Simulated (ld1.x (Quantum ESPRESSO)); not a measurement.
## Which change was made? (Pu, TM)

plutonium (Pu), norm-conserving Troullier–Martins (Kleinman–Bylander form), made with ld1.x (Quantum ESPRESSO) 7.5 (PBE, scalar-relativistic). Core [Xe] 4f14 5d10, reference 5f6 6s2 6p6 6d1 7s1 7p0. Waves: 6s (bound): rc 2.10 bohr; 6d (bound): rc 3.50 bohr; 5f (bound): rc 1.10 bohr; 6p (bound): rc 1.85 bohr. Local part: the p channel. Core correction: none.

Occupied shells without a wave of their own: 7s. They enter only through the test configuration that unscreens the potential.

Cutoffs, loose and tight: the cutoffs (Ry, on a coarse ladder) from which the occupation-weighted sum of valence levels, in a spherical-Bessel basis at the reference potential, stays within 10 and 1 mRy of its value at 400 Ry. They do not see the model core or the augmentation charge, which bear on the density cutoff. Test errors are all-electron minus pseudo excitation energies from the reference, over the configurations 5f6 6s2 6p6 6d0 7s2 7p0; 5f6 6s2 6p6 6d0 7s1 7p0; 5f6 6s2 6p6 6d0 7s0 7p0; 5f6 6s2 6p6 6d0 7s0 7p1; 5f6 6s2 6p5 6d0 7s2 7p0; 5f6 6s2 6p6 6d0 7s1 7p1; 5f7 6s2 6p6 6d0 7s0 7p0; variants that change the core or the reference have their own tests. The largest error is taken over the tests solved by every variant that gives reliable tests at all, those not shown here included: 5f6 6s2 6p5 6d0 7s2 7p0; 5f6 6s2 6p6 6d0 7s0 7p0; 5f6 6s2 6p6 6d0 7s1 7p0; 5f6 6s2 6p6 6d0 7s2 7p0; 5f7 6s2 6p6 6d0 7s0 7p0.

The base gives: outcome: generated, misses its reference levels by 0.22 eV; cutoff, loose: 160 Ry; cutoff, tight: 180 Ry; bound ghosts: none; largest test error (meV): -417.

After one change the result is: outcome: generated, misses its reference levels by 0.75 eV; cutoff, loose: 140 Ry; cutoff, tight: 160 Ry; bound ghosts: none; largest test error (meV): -1366. Which change was it?
A. all radii scaled by about 0.87 (s 1.82, p 1.60, d 3.02, f 0.96 bohr)
B. all radii scaled by about 0.76 (s 1.60, p 1.40, d 2.66, f 0.84 bohr)
C. all radii scaled by about 1.18 (s 2.48, p 2.18, d 4.12, f 1.30 bohr)
D. all radii scaled by about 1.06 (s 2.24, p 1.96, d 3.72, f 1.16 bohr)

C. The others give: all radii scaled by about 1.06 (s 2.24, p 1.96, d 3.72, f 1.16 bohr) → outcome: generated, misses its reference levels by 0.38 eV; cutoff, loose: 160 Ry; cutoff, tight: 160 Ry; bound ghosts: none; largest test error (meV): -712 | all radii scaled by about 0.76 (s 1.60, p 1.40, d 2.66, f 0.84 bohr) → outcome: failed: the pseudo-atom did not reach self-consistency | all radii scaled by about 0.87 (s 1.82, p 1.60, d 3.02, f 0.96 bohr) → outcome: failed: run_pseudo: Errors in PS-KS equation.

Time and hardware: 5 timed runs behind this (2 unconverged or failed) lasted 0.62 to 2.9 s of wall time each (median 2.5 s), on one thread (processor not recorded).
